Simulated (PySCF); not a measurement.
TDDFT excited states: C2H8N2OSi2

C2H8N2OSi2.
Bonds: C1–O2, O2–Si3, Si3–N4, N4–Si5, Si5–C6, C6–N7 (triple). Hydrogens: H8, H9, H10 on C1; H11, H12 on Si3; H13 on N4; H14, H15 on Si5.

Computed, not measured: TDDFT B3LYP/def2-SVPD, vertical, gas phase, core orbitals frozen in the response in PySCF. Geometry: GFN2-xTB, one conformer, isolated molecule. Torsions of this conformer, `[CH3:1][O:2][SiH2:3][NH:4][SiH2:5][C:6]#[N:7]`: C1–O2–Si3–N4 180°, O2–Si3–N4–Si5 -179°, Si3–N4–Si5–C6 180°.

```tsv
state	E (eV)	λ (nm)	ν̃ (cm⁻¹)	f	main configurations (H = HOMO, L = LUMO)
S1	5.60	221.3	45180	0.0024	H→L (98%)
S2	6.18	200.7	49830	0.0005	H→L+2 (92%)
S3	6.41	193.5	51670	0.029	H→L+1 (95%)
S4	6.47	191.6	52180	0.0001	H-1→L (87%), H-1→L+2 (9%)
S5	7.02	176.6	56620	0.0034	H-1→L+2 (57%), H→L+4 (14%), H-3→L (13%)
S6	7.05	175.9	56850	0.0012	H→L+3 (38%), H→L+4 (37%), H-1→L+2 (15%)
S7	7.12	174.3	57390	0.0039	H-3→L (53%), H→L+4 (19%)
S8	7.13	173.8	57540	0.0002	H→L+3 (53%), H→L+4 (25%)
```

Triplets (Tamm–Dancoff): T1 5.35 eV, H→L (96%); T2 6.00 eV, H-3→L+1 (33%), H-4→L (31%), H-4→L+2 (10%); T3 6.02 eV, H→L+2 (88%).

The lowest singlet comes at 221 nm (541 kJ/mol) in the ultraviolet; it is very weak; its leading configuration is HOMO→LUMO (98%). The most intense listed level is S3 at 6.41 eV (194 nm, f = 0.029), 0.80 eV above S1. Löwdin shares by element: HOMO nitrogen 56% or more, silicon 21%, hydrogen 5% or more (atoms not listed hold the other 18%); LUMO silicon 34%, carbon 15% or more, nitrogen 15% or more (atoms not listed hold the other 36%). Weighted by f, the mean energy of these states is 6.50 eV. Orbital energies (eV): HOMO-3 -9.55, HOMO-2 -9.07, HOMO-1 -8.33, HOMO -7.68, LUMO -1.02, LUMO+1 -0.42, LUMO+2 -0.40. The oscillator strengths of these states sum to 0.040; summed over the whole spectrum of an exact calculation they would give the number of electrons, 70 (Thomas–Reiche–Kuhn). The window holds the lowest 8 singlets.

On Arm Neoverse V2, one thread (shared host), this took 33 s wall.
